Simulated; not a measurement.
Reactions of CH₆FGeNSi, SMILES `[F][GeH2][N]=C[SiH3]`.

Gas-phase electronic energies from the program, PBE0-D4/def2-TZVP geometries. CCSD(T)/CBS is the MP2 limit (def2-TZVPP, def2-QZVPP) plus CCSD(T) − MP2 in def2-TZVPP, frozen cores. This one scheme is used for every species, atoms too. Double bonds are as drawn, so ΔE can hold a change between cis and trans. Functionals use def2-TZVPP. Open shells (•) are unrestricted, without spin–orbit coupling. Spin–orbit coupling would lower the free atoms: a little for C, F, Si; clearly for Ge. For Ge outer-core shells are correlated without core-valence functions, so the limit isn't a true one: a few kJ/mol of doubt a bond, and 10 to 20 or more in all where bonds break to atoms. Scalar relativity is left out up to krypton. One conformer a species, not always the lowest.

```csv
reaction,CCSD(T)/CBS(def2) (kJ/mol)
`[F][GeH2]/[N]=C/[SiH3]` → `[F][GeH]` + `N=C[SiH3]`,130
`[F][GeH2]/[N]=C/[SiH3]` → `N[Si@H]1[GeH2][C@@H]1F`,92
`[F][GeH2]/[N]=C/[SiH3]` + NH₃ → `[NH2][GeH2][F]` + `N=C[SiH3]`,-7
`[F][GeH2]/[N]=C/[SiH3]` → `N[C]1(F)[SiH2][GeH2]1`,176
`[F][GeH2]/[N]=C/[SiH3]` + CH₃NH₂ → `C[NH][GeH2][F]` + `N=C[SiH3]`,?
`[F][GeH2]/[N]=C/[SiH3]` → C• + F• + Ge• + 6 H• + N• + Si•,?
`[F][GeH2]/[N]=C/[SiH3]` + H₂O → `[OH][GeH2][F]` + `N=C[SiH3]`,-23
`[F][GeH2]/[N]=C/[SiH3]` + silanol → `[F][GeH2][O][SiH3]` + `N=C[SiH3]`,-40
`[F][GeH2]/[N]=C/[SiH3]` → `F[SiH]1C[N]1[GeH3]`,-90
`[F][GeH2]/[N]=C/[SiH3]` + H–F → `[F][GeH2][F]` + `N=C[SiH3]`,?
```

(1) Fill in the missing values. (Best estimate.)

Largest T1 diagnostic: 0.014, for `[F][GeH]`.

Answers

(1) The calculation gave: `[F][GeH2]/[N]=C/[SiH3]` + CH₃NH₂ → `C[NH][GeH2][F]` + `N=C[SiH3]`: -10.4 kJ/mol; `[F][GeH2]/[N]=C/[SiH3]` → C• + F• + Ge• + 6 H• + N• + Si•: +3656.3 kJ/mol; `[F][GeH2]/[N]=C/[SiH3]` + H–F → `[F][GeH2][F]` + `N=C[SiH3]`: -47.9 kJ/mol.

Wall times of runs on species here (2 to 11 atoms): PBE0-D4/def2-TZVPP single point (16 runs), 0.15 to 4.7 s each on 2 to 4 threads; CCSD(T)/def2-TZVPP single point (16 runs), 0.25 s to 6.6 min each on 2 to 4 threads, plus one NVIDIA H100 GPU for 2 of the runs; PBE0-D4/def2-TZVP relaxation (16 runs), 0.76 to 87 s each on 2 to 4 threads; PBE0-D4/def2-TZVP vibrational analysis (13 runs), 0.8 s to 3.7 min each on 2 to 4 threads. They ran on various AMD EPYC and Arm Neoverse processors (where recorded). Some hosts and some GPUs were shared with other jobs. The program was a development build.
